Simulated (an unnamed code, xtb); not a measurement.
One start relaxed at several levels (xtb for GFN2-xTB, else the unnamed code in def2-TZVP; the unnamed code runs restricted): B4Si2, start arrangement: chair, atoms in the order Si-B-B-B-Si-B.

```xyz
6

Si     0.0054     1.4816    -0.9550
B     -1.5692     0.6914    -0.4085
B     -1.2838    -0.1738     1.1954
B     -0.0054    -1.4816     0.9550
Si     1.5692    -0.6914     0.4085
B      1.2838     0.1738    -1.1954
```
Charge 0, spin multiplicity 1.

Bonds are judged by distance (1.2 times the sum of covalent radii, 1.32 for bridging hydrogen, 1.5 where pieces are held stiffly; atoms across a flat four-ring of two O, N, S or halogen bridges, and doubly bridged s-block atoms, are not joined).

```csv
level,first stationary point,lowering from it (kcal/mol),final structure,point group,B–B bonds (Å),B–Si bonds (Å),lowest mode (cm⁻¹),"rough cost (core-s, shared machine)"
GFN2-xTB,minimum,0.0,"planar, 8 bonds (2 B with 2 neighbours, 2 B with 3 neighbours, 2 Si with 3 neighbours)",C2v,1.493 to 1.894,1.874 to 1.921,177,-
B3LYP (VWN5)-D3(BJ),minimum,0.0,(withheld),C2v,(withheld),(withheld),52,400
```

### Question
Estimate the withheld B3LYP (VWN5)-D3(BJ) entries.

### Answer

- B3LYP (VWN5)-D3(BJ), final structure: planar, 9 bonds (3 B with 3 neighbours, 1 B with 5 neighbours, 2 Si with 2 neighbours)
- B3LYP (VWN5)-D3(BJ), B–B bonds (Å): 1.547 to 1.727
- B3LYP (VWN5)-D3(BJ), B–Si bonds (Å): 1.942 to 2.077

The multiplicity was held at 1; other spin states were not compared, and one may lie lower.
GFN2-xTB: Another start of this set ends 21.5 kcal/mol lower at this level (B1=BB=[Si]=[Si]=B1; Cs).
B3LYP (VWN5)-D3(BJ): Another start of this set ends 0.90 kcal/mol lower at this level (planar, 9 bonds (2 B with 3 neighbours, 2 B with 4 neighbours, 2 Si with 2 neighbours); C2h).
